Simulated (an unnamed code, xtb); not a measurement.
## Ge2H6Si: which of two structures lies lower

Structure a is `[SiH2]1[GeH2][GeH2]1`, a singlet and structure b is a singlet given by its coordinates. Both are isolated molecules in the gas phase, relaxed with PBE0-D3(BJ)/def2-SVP.

a (Å):

```xyz
9

Ge   -0.5638    2.8383   -0.8338
Ge   -0.8928    0.4407   -0.5561
Si    0.9931    1.5319    0.4153
H     1.0394    1.6977    1.8969
H     2.3366    1.2779   -0.1807
H    -1.4990    3.7895   -0.0770
H    -0.1434    3.3673   -2.2106
H    -0.6692   -0.4754   -1.7655
H    -2.0242   -0.0335    0.3644
```

b (Å):

```
atom    x (Å)    y (Å)    z (Å)
  Ge  -0.2538  -0.0862  -1.9344
  Ge  -1.8115  -0.5783  -0.0484
  Si  -0.2942   1.0721   0.6624
   H   0.6091   1.0346  -0.6633
   H  -0.7095   2.4999   0.7388
   H   0.7703   0.7335   1.6504
   H  -1.1591   1.2014  -2.2032
   H  -1.6595  -1.8733   0.7621
   H  -3.2552  -0.0603  -0.0410
```

Close contacts (Å): Ge1–Ge2 2.50, Ge1–Si3 2.84, Ge2–Si3 2.35, Ge1–H4 1.90, Ge1–H7 1.60, Ge2–H8 1.54, Ge2–H9 1.53, Si3–H4 1.60, Si3–H5 1.49, Si3–H6 1.49.

Energies in hartree; the thermal terms are from PBE0-D3(BJ)/def2-SVP harmonic frequencies (ideal gas, rigid rotor, one conformer each, 298.15 K, 1 atm) and include the zero-point energy:

|  | a | b |
| --- | --- | --- |
| E, CCSD(T)/def2-SVP | −4443.113761 | −4443.106837 |
| E, MP2/def2-SVP | −4443.062800 | −4443.052927 |
| E, MP2/def2-TZVPP | −4443.772419 | −4443.764176 |
| zero-point energy | 0.047169 | 0.047403 |
| H(298 K) − E | 0.054989 | 0.054886 |
| G(298 K) − E | 0.016500 | 0.016136 |

Q: Correct the CCSD(T) difference for the basis set by the MP2 change, then work out ΔE, ΔE₀, ΔH and ΔG for a → b in kcal/mol (1 Eh = 627.51 kcal/mol) and the equilibrium ratio [b]/[a].

A: 1. Differences b − a: CCSD(T) +0.006924, MP2 in the small set +0.009873, MP2 in the large set +0.008243 Eh.
2. ΔE = +0.006924 + (+0.008243 − (+0.009873)) = +0.005294 Eh = +3.32 kcal/mol.
3. ΔE₀ = ΔE + ΔZPE = +0.005294 + (+0.000234) Eh = +3.47 kcal/mol.
4. ΔH = ΔE + (−0.000103) Eh = +3.26 kcal/mol.
5. ΔG = ΔE + (−0.000364) Eh = +3.09 kcal/mol, so ΔS = (ΔH − ΔG)/T = +2.3 J/(mol K).
6. kT = 0.9442 mEh, so K = [b]/[a] = exp(−ΔG/kT) = exp(−5.22) ≈ 0.0054.

Structure a is favoured at this temperature. An error of 1 kcal/mol in ΔG would change K by a factor of 5.4. Mirror images and further conformers aren't counted.

Other levels gave ΔE = +3.7 (PBE0-D3(BJ)/def2-SVP); +6.9 (HF/def2-SVP); +6.2 (MP2/def2-SVP); +4.3 (CCSD(T)/def2-SVP) kcal/mol. The correlated steps freeze 23 core orbitals; the filled d shell of Ge is correlated, in a basis made for valence electrons. Programs: unnamed code.

The unnamed code was a development build.
